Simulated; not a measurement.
`C[SiH2][SiH](O)F` + CH₃NH₂ → `CNC` + `O[SiH](F)[SiH3]` at 600 K and 1 bar (substitution at a C–Si bond).

Isolated molecules relaxed with PBE0-D4/def2-TZVP; ΔE leaves out vibrations. CCSD(T)/CBS is the MP2 limit (def2-TZVPP, def2-QZVPP) plus CCSD(T) − MP2 in def2-TZVPP, frozen cores. Each species was taken in one conformer, which may not be the lowest.

```
           species  CCSD(T)/CBS energy (Eh)  H − E (kJ/mol)  S (J/(mol·K))
`C[SiH2][SiH](O)F`               -795.51430           284.1          490.2
            CH₃NH₂                -95.75281           199.3          283.8
             `CNC`               -135.00321           284.6          333.5
 `O[SiH](F)[SiH3]`               -756.23815           192.8          429.0
```

H − E and S are ideal-gas, rigid-rotor, harmonic terms from PBE0-D4/def2-TZVP, for one conformer and one mirror image of each species. 1 Eh = 2625.50 kJ/mol, R = 8.31446 J/(mol·K).

Q: By hand: ΔE, ΔH, ΔS and ΔG.

A: ΔE = (-135.00321) + (-756.23815) − (-795.51430) − (-95.75281) = 0.02575 Eh = 67.6 kJ/mol. Δ(H − E) = 284.6 + 192.8 − 284.1 − 199.3 = -6.0, so ΔH = 61.6 kJ/mol. ΔS = 333.5 + 429.0 − 490.2 − 283.8 = -11.5 J/(mol·K). ΔG = 61.6 − 600 × (-11.5)/1000 = 68.5 kJ/mol.

Q: By hand: the equilibrium constant, and the temperature at which ΔG would vanish if ΔH and ΔS stayed fixed.

A: log₁₀ K = −ΔG/(RT ln 10) = -6.0. ΔH and −TΔS have one sign here, so there is no such temperature.

The number of gas molecules stays the same, so ΔS is small and ΔH decides. A doubt of 5 kJ/mol in ΔE shifts log₁₀ K by 0.4 here. Other conformers and mirror images would add mixing entropy, several J/(mol·K) or more a flexible species. Modes under 60 cm⁻¹, often nearly free rotors, make the harmonic entropy too high. These are equilibria of isolated gas molecules and say nothing of rates. Largest T1 diagnostic: 0.013 (customary marks: 0.02 for closed shells, 0.045 for open ones).

ΔS is within the doubt of such terms, so its sign, and with it that verdict, could turn.

Wall times of runs on species here (7 to 12 atoms): PBE0-D4/def2-TZVPP single point (4 runs), 1.1 to 6 s each; MP2/def2-QZVPP single point (4 runs), 4.9 to 42 s each; PBE0-D4/def2-TZVP relaxation (4 runs), 4.4 s to 7.6 min each; CCSD(T)/def2-TZVPP single point (4 runs), 7 s to 6.1 min each; PBE0-D4/def2-TZVP vibrational analysis (4 runs), 25 s to 5 min each. They ran on 2 to 4 threads of Arm Neoverse N1 (where recorded). Some hosts were shared, so the times are rough. The program was a development build.
